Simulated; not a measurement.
**Strength of the Mg–N bond: C3H9MgN → C2H6N + CH3Mg**

Species: C3H9MgN `[CH3][Mg][N](C)C`, singlet; C2H6N `C[N]C`, doublet; CH3Mg `[CH3][Mg]`, doublet. 

Shapes, held fixed at every level: PBE0-D4/def2-TZVP. Programs: an electronic-structure code. Electronic energies: no zero-point or thermal term.

```csv
level,kind,ΔE (kJ/mol),less CCSD(T)/def2-TZVPP,core time (sum over the molecules)
r2SCAN-D4/def2-TZVPP,meta-GGA,+265.0,-28.1,38 s
PBE0-D4/def2-TZVPP,global hybrid,+270.3,-22.8,23 s
r2SCAN0-D4/def2-TZVPP,global hybrid,+261.5,-31.6,36 s
wB97X-V/def2-TZVPP,range-separated hybrid,+291.8,-1.3,67 s
B2PLYP/def2-TZVPP,double hybrid,+283.6,-9.5,46 s
MP2/def2-SVP,perturbation theory,+320.6,+27.5,–
CCSD/def2-TZVPP,coupled cluster or CI,+283.8,-9.3,–
CCSD(T)/def2-TZVPP,coupled cluster or CI,+293.1,0.0,32 min
```

The highest level, CCSD(T)/def2-TZVPP, gives ΔE = +293.1 kJ/mol; the levels span +261.5 to +320.6. The column of differences is taken from that level and isn't an error. No measured value is set beside it here. Open shells run unrestricted unless RO is named. Correlated rows may include outer-core shells of Mg, which these sets cover unevenly. Core time is wall time times threads, on shared x86 and Arm servers, and rough.

Timing: 23 timed runs behind this (inputs of 5 to 14 atoms) took 1.9 s to 7.4 min of wall time each (median 5.5 s), on 2 to 4 threads (processor not recorded). Among them: PBE0-D4/def2-TZVPP single point (3 runs), 1.9 to 3.7 s each; CCSD(T)/def2-TZVPP single point (3 runs), 13 s to 7.4 min each. This isn't a like-for-like benchmark. The program was a development build.
